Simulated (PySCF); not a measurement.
A series of related compounds: B(NH3)Cl3 (SMILES N->B(Cl)(Cl)Cl); B(NHMe2)Cl3 (CN(C)->B(Cl)(Cl)Cl, C2H7BCl3N); B(NCMe)Cl3 (CC#N->B(Cl)(Cl)Cl, C2H3BCl3N); `CS(C)->B(Cl)(Cl)Cl`, C2H6BCl3S.

All values are calculated (PySCF 2.14.0 with density-fitted response routines): shieldings: GIAO PBE0/pcSseg-1, coordinates at the PBE0-D3(BJ)/def2-SVP level. Fast rotation and ring inversion assumed for equivalent nuclei, single conformer, isolated molecule, relativity neglected.

Chemical shifts δ = σref − σ; ³⁵Cl (σref 943.27) against HCl; BF3·OEt2 for ¹¹B (σref 100.73), all at this level.

**Question.** How does the ³⁵Cl shift change along the series?

**Answer.** 
| compound | change | δ (ppm) | HOMO–LUMO gap (eV) |
| --- | --- | --- | --- |
| B(NH3)Cl3 | base | 105 | 7.94 |
| B(NHMe2)Cl3 | donor: NH3 to NHMe2 | 98 | 8.31 |
| B(NCMe)Cl3 | donor: NH3 to NCMe | 140 | 6.16 |
| B(SMe2)Cl3 | donor: NH3 to SMe2 | 115 | 8.12 |

**Question.** How does the ¹¹B shift change along the series?

**Answer.** 
```
   compound               change  δ (ppm)  HOMO–LUMO gap (eV)
  B(NH3)Cl3                 base      4.6                7.94
B(NHMe2)Cl3  donor: NH3 to NHMe2      8.5                8.31
 B(NCMe)Cl3   donor: NH3 to NCMe      2.2                6.16
 B(SMe2)Cl3   donor: NH3 to SMe2      9.8                8.12
```

Run times: 4 timed runs behind this (PBE0/pcSseg-1 NMR shielding; inputs of 8 to 14 atoms) took 17 to 29 s of wall time each, on one thread of various AMD EPYC and Arm Neoverse processors. The hosts were shared with other jobs, which can slow a run.
